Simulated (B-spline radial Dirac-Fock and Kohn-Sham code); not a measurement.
**X-ray scattering factor of Nd²⁺**

System: the Nd²⁺ ion, configuration [Xe] 4f4, inside a Watson sphere of charge -2 and radius 2.2 Å (a model of the Madelung potential; inside it an electron's potential energy is raised by 13.1 eV).

Level of theory: Dirac-Fock densities; a radial atomic solver. f₀ is the Fourier transform of the spherical electron density, S the Waller-Hartree incoherent function, and s = sin θ/λ.

| s (Å⁻¹) | f₀ | S |
| --- | --- | --- |
| 0 | 58.000 | 0.000 |
| 0.06 | 56.922 | 1.163 |
| 0.07 | 56.547 | 1.548 |
| 0.09 | 55.658 | 2.427 |
| 0.11 | 54.607 | 3.407 |
| 0.14 | 52.798 | 4.965 |
| 0.17 | 50.810 | 6.534 |
| 0.22 | 47.365 | 9.042 |
| 0.27 | 44.037 | 11.386 |
| 0.34 | 39.882 | 14.382 |
| 0.42 | 35.899 | 17.322 |
| 0.53 | 31.410 | 20.637 |
| 0.66 | 27.066 | 23.986 |
| 0.82 | 22.866 | 27.686 |
| 1.03 | 19.068 | 31.950 |
| 1.28 | 16.210 | 36.048 |
| 1.6 | 13.495 | 39.803 |
| 1.99 | 10.541 | 43.012 |
| 2.49 | 7.646 | 46.051 |
| 3.11 | 5.718 | 48.810 |
| 3.88 | 4.638 | 51.230 |
| 4.84 | 3.692 | 53.265 |
| 6.04 | 2.658 | 54.829 |

f₀ starts at the number of electrons, 58, and has fallen to half at s ≈ 0.60 Å⁻¹. The sum of ⟨r²⟩ over the electrons is 41.84 bohr².

Values without a named source are computed, but for edge energies of neutral atoms, which are taken from tables.
